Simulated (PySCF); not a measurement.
Computed IR spectrum (relative IR intensity) of a molecule C5H6O. Geometry optimised at ωB97X-D3(BJ)/def2-SVP. The values are those of a single conformer. Method: ωB97X-D3(BJ)/def2-SVP (PySCF 2.14.0). Harmonic, unscaled wavenumbers; measured fundamentals usually lie a few per cent lower.

ν (cm⁻¹): 268 (w), 463 (w), 604 (m), 674 (w), 717 (s), 920 (m), 929 (m), 944 (m), 952 (m), 982 (m), 1016 (w), 1039 (w), 1071 (vs), 1107 (m), 1184 (m), 1204 (w), 1302 (w), 1330 (m), 1368 (w), 1435 (w), 1675 (m), 1767 (w), 3105 (m), 3175 (w), 3193 (w), 3251 (w), 3285 (vw), 3321 (vw) (against the strongest line: vs over 80 %, s over 45 %, m over 15 %, w over 4 %, vw less)

Identify the compound among the candidates.
A. C=C1COC1=C
B. C=C[C@H]1C=CO1
C. O=C[C@@H]1C=CC1
D. C=C1CCC1=O

B, C=C[C@H]1C=CO1
